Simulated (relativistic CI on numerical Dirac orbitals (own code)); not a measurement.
**What each ingredient does to the levels of Lr76+**

Base calculation: Dirac-Coulomb-Breit CI, separate exchange-only KLI orbitals for each configuration, a model potential for QED, unscaled Slater integrals.

Configuration list (outside the closed core [Ne]): 3s²3p⁶3d⁹, 3s²3p⁵3d¹⁰, 3s3p⁶3d¹⁰, 3s²3p⁶3d⁸4s, 3s²3p⁶3d⁸4p, 3s²3p⁴3d¹⁰4s, 3s²3p⁶3d⁸4d, 3s²3p⁵3d⁹4s, 3s²3p⁶3d⁸4f, 3s²3p⁴3d¹⁰4p, 3s²3p⁶3d⁷4s², 3s²3p⁵3d⁹4p, 3s²3p⁴3d¹⁰4d, 3s²3p⁶3d⁷4s4p, 3s3p⁵3d¹⁰4s, 3s²3p⁵3d⁹4d. Levels of other configurations are missing.

Variants: (1) P86 correlation estimate. Shifts of the energy above 3s²3p⁶3d⁹ ²D5/2, in eV, for the lowest level and the first level of each name with at least 55 % of one term (blank where a level changes its place among those of its configuration and J or its character, or is not in the variant):

| Level | Base | Δ(1) |
| --- | --- | --- |
| 3s²3p⁶3d⁹ ²D5/2 | 0.00 | 0.00 |
| 3s²3p⁶3d⁹ ²D3/2 | 322.60 | 0.00 |
| 3s²3p⁵3d¹⁰ ²P°3/2 | 925.87 | +0.38 |
| 3s²3p⁵3d¹⁰ ²P°1/2 | 2630.50 | +0.38 |
| 3s3p⁶3d¹⁰ ²S1/2 | 3051.06 | +0.57 |
| 3s²3p⁶3d⁸4s ⁴F9/2 | 3472.38 | +1.58 |
| 3s²3p⁶3d⁸4s ²F7/2 | 3477.58 | +1.58 |
| 3s²3p⁶3d⁸4s ²S1/2 | 3522.56 | +1.58 |
| 3s²3p⁶3d⁸4p ²P°1/2 | 3696.74 | +1.65 |
| 3s²3p⁶3d⁸4s ⁴F7/2 | 3794.80 | +1.58 |
| 3s²3p⁶3d⁸4s ⁴F5/2 | 3796.44 | +1.58 |
| 3s²3p⁶3d⁸4s ²G9/2 | 3815.82 | +1.58 |
| 3s²3p⁶3d⁸4s ²G7/2 | 3817.43 | +1.58 |
| 3s²3p⁶3d⁸4s ²P1/2 | 3822.78 | +1.58 |
| 3s²3p⁶3d⁸4p ²H°9/2 | 3989.94 | +1.65 |
| 3s²3p⁶3d⁸4s ⁴F3/2 | 4126.50 | +1.58 |
| 3s²3p⁶3d⁸4p ⁴G°11/2 | 4268.28 | +1.65 |
| 3s²3p⁶3d⁸4p ⁴F°9/2 | 4272.55 | +1.66 |
| 3s²3p⁵3d⁹4s ⁴F°9/2 | 4368.85 | +1.97 |
| 3s²3p⁵3d⁹4s ²F°7/2 | 4376.22 | +1.98 |
| 3s²3p⁵3d⁹4s ⁴D°7/2 | 4412.12 | +1.97 |
| 3s²3p⁵3d⁹4s ²P°1/2 | 4431.66 | +1.97 |

At this charge energies of transitions that change n are usually good to better than 1 %, and those within a shell (Δn = 0) to a few per cent.

Ionisation energy from the two ground configurations alone: base 10109 eV; P86 correlation estimate 10111.4 eV. The NIST ASD value (theoretical) is 10110 eV.

LS names give the leading component of a level, which can be under half, so a name can repeat, a term be missing and a line seem to break the LS rules.

Timing: of two timed runs behind this, the shorter took 0.5 s of wall time and the longer 0.51 s, on one thread (processor not recorded).
